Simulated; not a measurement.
Reactions of `FC(F)=CC(F)(F)F`.

Isolated molecules relaxed with PBE0-D4/def2-TZVP; ΔE leaves out vibrations. CBS: MP2 limit from def2 TZ/QZ plus the TZ coupled-cluster correction, frozen cores. This one scheme is used for every species. Double bonds are as drawn, so ΔE can hold a change between cis and trans. DFT in def2-TZVPP. For Ge outer-core shells are correlated without core-valence functions, which leaves a few kJ/mol of doubt a bond. Scalar relativity is left out up to krypton. One conformer a species, not always the lowest.

```json
{"reaction": "`FC(F)=CC(F)(F)F` + H₂ → `C=C(F)F` + trifluoromethane", "CCSD(T)/CBS(def2) (kJ/mol)": "-60"}
{"reaction": "`FC(F)=CC(F)(F)F` + `[OH][GeH3]` → `FC(F)(F)[O][GeH3]` + `C=C(F)F`", "CCSD(T)/CBS(def2) (kJ/mol)": "?"}
{"reaction": "`FC(F)=CC(F)(F)F` → `FC(F)=C(F)C(F)F`", "CCSD(T)/CBS(def2) (kJ/mol)": "86"}
{"reaction": "`FC(F)=CC(F)(F)F` + H₂ → `F/C=C/C(F)(F)F` + H–F", "CCSD(T)/CBS(def2) (kJ/mol)": "?"}
{"reaction": "`FC(F)=CC(F)(F)F` + fluoromethane → `FC/C(F)=C\\C(F)(F)F` + H–F", "CCSD(T)/CBS(def2) (kJ/mol)": "-45"}
{"reaction": "`FC(F)=CC(F)(F)F` + ethylene → `C=CC(F)(F)F` + `C=C(F)F`", "CCSD(T)/CBS(def2) (kJ/mol)": "-22"}
{"reaction": "`FC(F)=CC(F)(F)F` + H₂ → `FC(F)=CC(F)F` + H–F", "CCSD(T)/CBS(def2) (kJ/mol)": "?"}
{"reaction": "`FC(F)=CC(F)(F)F` → `FC=C(F)F` + `F[C]F`", "CCSD(T)/CBS(def2) (kJ/mol)": "328"}
{"reaction": "`FC(F)=CC(F)(F)F` → `FC1C(F)(F)C1(F)F`", "CCSD(T)/CBS(def2) (kJ/mol)": "168"}
{"reaction": "`FC(F)=CC(F)(F)F` + H–F → `FC=C(F)F` + trifluoromethane", "CCSD(T)/CBS(def2) (kJ/mol)": "83"}
```

Question: Fill in the missing values. (Estimate.)

Answer: Computed: `FC(F)=CC(F)(F)F` + `[OH][GeH3]` → `FC(F)(F)[O][GeH3]` + `C=C(F)F`: -27.7 kJ/mol; `FC(F)=CC(F)(F)F` + H₂ → `F/C=C/C(F)(F)F` + H–F: -97.4 kJ/mol; `FC(F)=CC(F)(F)F` + H₂ → `FC(F)=CC(F)F` + H–F: -61.1 kJ/mol.

Largest T1 diagnostic: 0.017, for `F[C]F`.

Wall-clock times of runs on species here (2 to 12 atoms): PBE0-D4/def2-TZVPP single point (17 runs), 0.05 to 9.5 s each on 2 to 4 threads, plus one NVIDIA H100 GPU for one of the runs; PBE0-D4/def2-TZVP vibrational analysis (17 runs), 0.15 s to 3.2 min each on 2 to 4 threads, plus one NVIDIA H100 GPU for 2 of the runs. They ran on various AMD EPYC, Arm Neoverse and Intel Xeon processors (where recorded). Some hosts and some GPUs were shared with other jobs. The program was a development build.
